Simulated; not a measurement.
`N=[C](S)[GeH3]` → `[GeH2]` + `N=CS`  (germylene formation by 1,1-elimination)

Gas-phase electronic energies from the program, PBE0-D4/def2-TZVP geometries. CCSD(T)/CBS is the MP2 limit (def2-TZVPP, def2-QZVPP) plus CCSD(T) − MP2 in def2-TZVPP, frozen cores. This one scheme is used for every species. Functionals use def2-TZVPP. B3LYP here is the variant with VWN-RPA as its local correlation; programs differ in this. For Ge outer-core shells are correlated without core-valence functions, which leaves a few kJ/mol of doubt a bond. Scalar relativity is left out up to krypton. Each species was taken in one conformer, which may not be the lowest.

| level | ΔE (kcal/mol) |
| --- | --- |
| ωB97X-V | 36.9 |
| B3LYP | 28.9 |
| CCSD/def2-TZVPP | 35.9 |
| SCS-MP2/def2-QZVPP | 37.6 |

Q: What does CCSD(T)/CBS give? (An estimate is asked.)

A: Computed: +37.0 kcal/mol. The listed levels differ from it by -0.1, -8.1, -1.1, 0.6 kcal/mol.

Largest T1 diagnostic among the species: 0.014.

The D4 term adds +3.6 kcal/mol with B3LYP and +1.9 kcal/mol with PBE0; it sums over pairs of atoms, weighted by their polarisabilities, and B3LYP, whose exchange is more repulsive, gets the larger term. From PBE to PBE0 (25 % exact exchange), in def2-TZVPP and without D4, ΔE moves by +1.6 kcal/mol.

CCSD(T)/CBS has its own doubt, a few kJ/mol and more with outer-core shells, so smaller differences from it don't rank the levels.

Wall-clock times of runs on species here (3 to 9 atoms): PBE0-D4/def2-TZVPP single point (3 runs), 0.55 to 2.6 s each on 2 to 4 threads; MP2/def2-QZVPP single point, 16 s on 4 threads. They ran on AMD EPYC 7R13 or Arm Neoverse V2 (where recorded). Some hosts were shared, so the times are rough. The program was a development build.
